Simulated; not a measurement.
Values are calculated unless marked as measured or tabulated.
Cf III, configuration [Rn] 5f10.

Code: a radial shooting solver on a logarithmic mesh with Libxc functionals. Model: scalar-relativistic Kohn-Sham, BLYP, spin-polarised, spherical densities, finite nucleus; open shells are filled with parallel spins first (spin-orbit coupling, left out, can overturn this in heavy ions); Fermi nuclear charge, rms radius 5.84 fm (estimated from 0.836 A^(1/3) + 0.57 fm).

Energy parts (eV):
| part | energy |
|---|---|
| total | -895626.91 |
| kinetic | 1082640.82 |
| electron-nucleus | -2292889.30 |
| Hartree | 329068.89 |
| exchange-correlation | -14447.31 |

Orbitals (lengths in bohr, moments of r in powers of bohr; r(max) is where P^2 peaks):
| orbital | occ. | eigenvalue (eV) | r(max) | <r^2> | <r^4> |
|---|---|---|---|---|---|
| 1s down | 1 | -135510.8 | 0.007212 | 0.0002179 | 1.389e-07 |
| 1s up | 1 | -135510.8 | 0.007212 | 0.0002179 | 1.389e-07 |
| 2s up | 1 | -25983.88 | 0.04370 | 0.003227 | 0.00001840 |
| 2s down | 1 | -25983.86 | 0.04370 | 0.003227 | 0.00001840 |
| 2p up | 3 | -21084.34 | 0.03806 | 0.002991 | 0.00001794 |
| 2p down | 3 | -21084.32 | 0.03806 | 0.002991 | 0.00001794 |
| 3s up | 1 | -6701.596 | 0.1242 | 0.02069 | 0.0006471 |
| 3s down | 1 | -6701.087 | 0.1242 | 0.02069 | 0.0006470 |
| 3p up | 3 | -5361.100 | 0.1286 | 0.02278 | 0.0008121 |
| 3p down | 3 | -5360.561 | 0.1286 | 0.02278 | 0.0008120 |
| 3d up | 5 | -4307.034 | 0.1055 | 0.01908 | 0.0006329 |
| 3d down | 5 | -4306.608 | 0.1055 | 0.01908 | 0.0006328 |
| 4s up | 1 | -1778.312 | 0.2757 | 0.09419 | 0.01266 |
| 4s down | 1 | -1777.984 | 0.2757 | 0.09420 | 0.01266 |
| 4p up | 3 | -1341.444 | 0.2978 | 0.1119 | 0.01817 |
| 4p down | 3 | -1341.172 | 0.2978 | 0.1119 | 0.01817 |
| 4d up | 5 | -940.2323 | 0.3003 | 0.1212 | 0.02242 |
| 4d down | 5 | -939.9287 | 0.3003 | 0.1211 | 0.02240 |
| 4f up | 7 | -529.3494 | 0.2576 | 0.1159 | 0.02338 |
| 4f down | 7 | -528.8635 | 0.2577 | 0.1158 | 0.02333 |
| 5s up | 1 | -416.1204 | 0.5637 | 0.3886 | 0.2109 |
| 5s down | 1 | -414.5591 | 0.5632 | 0.3876 | 0.2097 |
| 5p up | 3 | -277.1285 | 0.6298 | 0.4999 | 0.3555 |
| 5p down | 3 | -275.1295 | 0.6291 | 0.4985 | 0.3536 |
| 5d up | 5 | -141.5108 | 0.7042 | 0.6799 | 0.6956 |
| 5d down | 5 | -139.1799 | 0.7030 | 0.6784 | 0.6942 |
| 6s up | 1 | -71.2074 | 1.186 | 1.887 | 5.140 |
| 6s down | 1 | -69.1711 | 1.189 | 1.911 | 5.291 |
| 6p up | 3 | -38.9388 | 1.440 | 3.032 | 13.91 |
| 6p down | 3 | -37.5029 | 1.450 | 3.110 | 14.72 |
| 5f up | 7 | -19.1257 | 0.8716 | 1.700 | 6.506 |
| 5f down | 3 | -16.9366 | 0.8716 | 1.813 | 7.851 |

The highest occupied level is 5f down at -16.937 eV. For comparison, the ionisation energy in NIST's Atomic Spectra Database is 22.4 eV (semi-empirical). In exact Kohn-Sham theory the highest level is minus the ionisation energy, but local and semilocal functionals leave it too shallow, through self-interaction and a potential that decays too fast; potentials with the right tail come closer. Spin moment in Bohr magnetons: 4.

The calculation behind this took 0.46 s on one thread (processor not recorded).
